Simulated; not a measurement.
Geometry (Å), basis def2-SVPD:
```xyz
2

Li     0.00000     0.00000    -0.42400
H      0.00000     0.00000     1.27199
```

Output of a run of the program:

```
Functional definition: HF
integrals: 0.00 GiB planned
246 factors; integrals over basis functions are off by at most 6.6e-4 eV
mean field: 0.04 GiB planned
mean field evaluation 1: about -216.6783 eV, gradient 3.3e0 eV
mean field evaluation 2: about -216.6784 eV, gradient 3.3e0 eV
mean field evaluation 4: about -217.2041 eV, gradient 8.9e-1 eV
mean field evaluation 8: about -217.2717 eV, gradient 1.0e-2 eV
mean field evaluation 16: about -217.2690 eV, gradient 2.1e-1 eV
mean field evaluation 32: about -216.0004 eV, gradient 3.6e-3 eV
mean field evaluation 64: about -214.1124 eV, gradient 7.3e-3 eV
mean field -217.27174417 eV, -7.9845893262 hartree, gradient 5.6e-6 eV, S^2 0.750592; 6 other end points of the search recorded, 0 dependent functions left out
determinant -217.27174417 eV, -7.9845893262 hartree, with singles and doubles -218.21559105 eV, -8.0192750594 hartree
determinant -216.00041307 eV, -7.9378687701 hartree, with singles and doubles -216.97212592 eV, -7.9735785586 hartree
determinant -214.75215413 eV, -7.8919961000 hartree, with singles and doubles -215.77253030 eV, -7.9294942328 hartree
determinant -214.11241185 eV, -7.8684860049 hartree, with singles and doubles -215.11927563 eV, -7.9054875663 hartree
determinant -213.89041617 eV, -7.8603278142 hartree, with singles and doubles -214.33967154 eV, -7.8768376445 hartree
1 core orbitals not correlated
reference -217.27174417 eV, -7.9845893262 hartree; 2, 1 occupied and 17, 18 virtual orbitals, 246 factors
densities: 0.05 GiB planned
second order -0.66751774 eV of doubles, -0.00000000 eV of singles
coupled cluster: 0.05 GiB planned
cycle   1  -0.92467588 eV  change   -4.5e-2 eV  update   1.3e-2
cycle   2  -0.92490781 eV  change   -2.3e-4 eV  update   5.3e-3
cycle   3  -0.92646542 eV  change   -1.6e-3 eV  update   2.5e-3
cycle   4  -0.92722696 eV  change   -7.6e-4 eV  update   1.0e-3
cycle   5  -0.92739349 eV  change   -1.7e-4 eV  update   4.6e-4
cycle   6  -0.92740279 eV  change   -9.3e-6 eV  update   1.7e-4
cycle   7  -0.92741264 eV  change   -9.8e-6 eV  update   5.1e-5
cycle   8  -0.92741390 eV  change   -1.3e-6 eV  update   1.8e-5
cycle   9  -0.92741248 eV  change    1.4e-6 eV  update   6.3e-6
cycle  10  -0.92741231 eV  change    1.7e-7 eV  update   2.3e-6
cycle  11  -0.92741234 eV  change   -2.5e-8 eV  update   6.9e-7
cycle  12  -0.92741230 eV  change    3.8e-8 eV  update   1.9e-7
perturbative correction -0.00591741 eV, -0.0002174608 hartree
the calculation of the forces begins
mean field evaluation 96: about -217.2716 eV, gradient 3.5e-3 eV
Total energy: -218.20507388 eV, -8.0188885604 hartree
Atom 0 at    -0.000000    -0.000000    -0.423997 Å, force    -0.000000     0.000000    -0.065435 eV/Å
Atom 1 at     0.000000     0.000000     1.271990 Å, force    -0.000000    -0.000000     0.065435 eV/Å
Dipole moment:     0.000000     0.000000     0.597223 e Å
```

Q: Write an input that produces this run.

A: One answer among several that fit: 
Input:
```yaml
crystal:
  periodic: [false, false, false]
  atoms:
    - {symbol: Li, position_ang: [-0.00000000, -0.00000000, -0.42399676]}
    - {symbol: H, position_ang: [0.00000000, 0.00000000, 1.27199027]}
basis:
  gaussian:
    orbitals: def2-SVPD
total_charge: -1
magnetization: {spin_polarized: true, initial_magnetization: 1}
correlation: {method: ccsd_t, electrons: outside_noble_gas}
output: {forces: true}
```
